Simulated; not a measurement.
Isomers of C5H6. All species are isolated molecules in the gas phase. One relaxed conformer stands for each flexible species; it need not be the lowest. Strings in code marks are SMILES.

Quantity: electronic energy of isomers of C5H6 relative to `C1=CCC=C1`, in kcal/mol. The restricted reference of `CC1=CC=C1`, `C=CC1C=C1`, `C=C1CC1=C`, `C1=CCC=C1` and `C#CCC=C` is unstable towards unrestricted orbitals.

A: `CC=C1C=C1`
B: `C=CC1C=C1` (C–C–C–C torsion 150°)
C: `C#CC1CC1`
D: `CC1=CC=C1`
E: `C#CCC=C`
F: `C=C1CC1=C`

Order them by electronic energy of isomers of C5H6 relative to `C1=CCC=C1` (lowest first) at the level frozen-core CCSD(T)/6-31g // B3LYP-D3(BJ)/def2-TZVP.

E (28.6 kcal/mol), C (39.3 kcal/mol), F (46.4 kcal/mol), B (57.1 kcal/mol), D (63.5 kcal/mol), A (64.2 kcal/mol)
